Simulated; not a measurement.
A set of 12 reactions (substitution), with CCSD(T)/CBS values in kJ/mol:

```
                                                                                       reaction     ΔE
                                                `CSB(C)C` + `OC1=NCN1` → `CN1CN=C1O` + `CB(C)S`   10.0
                                        `BC(B)CF` + `N[SiH2][SiH3]` → `FCN[SiH2][SiH3]` + `BCB`    3.7
                                  `[CH3][GeH]([F])[CH]=O` + `CCO` → `CCOC=O` + `[CH3][GeH2][F]`  -70.3
                                                      `CC(O)(F)C=O` + H–F → `CC(O)(F)F` + `C=O`   19.1
                                   `C[O][GeH]([OH])[O]C` + `NO` → `CON` + `C[O][GeH]([OH])[OH]`  -16.2
`C[O][GeH]([OH])[O]C` + `C[CH2][Al]([OH])[SH]` → `C[CH2][Al]([SH])[O]C` + `C[O][GeH]([OH])[OH]`    3.8
                                                `N=C(O)CCO` + `O[SiH3]` → `OCCO[SiH3]` + `N=CO`   62.9
                                      `CB(O)[SiH3]` + `N[SiH](N)S` → `CN[SiH](N)S` + `OB[SiH3]`   92.2
                                                        `[SiH3]C1C=C1` + NH₃ → `NC1C=C1` + SiH₄   47.2
                                                              `C/C=C/N` + H₂S → `N/C=C\S` + CH₄  -12.2
                                                        `CCC1CCCCC1` + H₂S → `SC1CCCCC1` + `CC`   10.4
                           `C#[C][In]([Cl])[Cl]` + `O[SiH2]F` → `C#CO[SiH2]F` + `[Cl][InH][Cl]`  129.0
```

Gas-phase electronic energies from the program, PBE0-D4/def2-TZVP geometries. CBS: MP2 limit from def2 TZ/QZ plus the TZ coupled-cluster correction, frozen cores. This one scheme is used for every species. Double bonds are as drawn, so ΔE can hold a change between cis and trans. DFT in def2-TZVPP. B3LYP here is the variant with VWN-RPA as its local correlation; programs differ in this. def2 core potentials past Kr. For Ge, In outer-core shells are correlated without core-valence functions, which leaves a few kJ/mol of doubt a bond. Scalar relativity is left out up to krypton. Each species was taken in one conformer, which may not be the lowest.

(1) Give the mean, mean absolute and largest difference (level minus CCSD(T)/CBS, kJ/mol) for: PBE-D4, r2SCAN-D4, PBE0-D4, B3LYP-D4, ωB97X-V, B2PLYP, PBE, HF/def2-TZVPP, SCS-MP2/def2-TZVPP, CCSD(T)/def2-TZVPP, HF/def2-QZVPP, SCS-MP2/def2-QZVPP, HF/CBS(def2), MP2/CBS(def2). (An estimate is asked.)

The largest T1 diagnostic in the set is 0.015, for `C=O` (customary mark 0.02).

CCSD(T)/CBS is a level of theory with its own doubt, and the functionals carry their triple-zeta basis error, so these figures describe this set and don't rank the functionals.

Results:

(1) The calculation gave: 
| level | mean | mean absolute | largest |
| --- | --- | --- | --- |
| PBE-D4 | -6.3 | 6.6 | -31.4 |
| r2SCAN-D4 | -5.8 | 6.8 | -23.6 |
| PBE0-D4 | -5.3 | 5.5 | -26.1 |
| B3LYP-D4 | -6.7 | 6.8 | -25.2 |
| ωB97X-V | -5.8 | 5.8 | -18.8 |
| B2PLYP | -5.2 | 5.2 | -12.1 |
| PBE | -7.1 | 7.5 | -31.4 |
| HF/def2-TZVPP | -9.3 | 10.6 | -35.8 |
| SCS-MP2/def2-TZVPP | -2.0 | 2.9 | -6.9 |
| CCSD(T)/def2-TZVPP | -1.3 | 2.2 | -6.0 |
| HF/def2-QZVPP | -9.4 | 10.7 | -35.4 |
| SCS-MP2/def2-QZVPP | -1.2 | 1.9 | 4.3 |
| HF/CBS(def2) | -9.4 | 10.8 | -35.4 |
| MP2/CBS(def2) | 1.4 | 3.8 | 7.5 |

Wall times of runs on species here (2 to 24 atoms): PBE-D4/def2-TZVPP single point (45 runs), 0.2 to 15 s each on 2 to 5 threads, plus one NVIDIA H100 GPU for 5 of the runs; B3LYP-D4/def2-TZVPP single point (45 runs), 0.25 to 17 s each on 2 to 5 threads, plus one NVIDIA H100 GPU for 5 of the runs; wB97X-V/def2-TZVPP single point (45 runs), 0.4 to 36 s each on 2 to 5 threads, plus one NVIDIA H100 GPU for 5 of the runs; CCSD(T)/def2-QZVPP single point (11 runs), 0.75 s to 9.2 min each on 2 threads, plus one NVIDIA H100 GPU for 3 of the runs; PBE0-D4/def2-TZVP relaxation (45 runs), 0.6 s to 2.6 min each on 2 to 5 threads, plus one NVIDIA H100 GPU for 5 of the runs; PBE0-D4/def2-TZVP vibrational analysis (33 runs), 1.2 s to 5.2 min each on 2 to 4 threads, plus one NVIDIA H100 GPU for one of the runs. They ran on various AMD EPYC, Arm Neoverse and Intel Xeon processors (where recorded). Some hosts and some GPUs were shared, and the program was a development build.
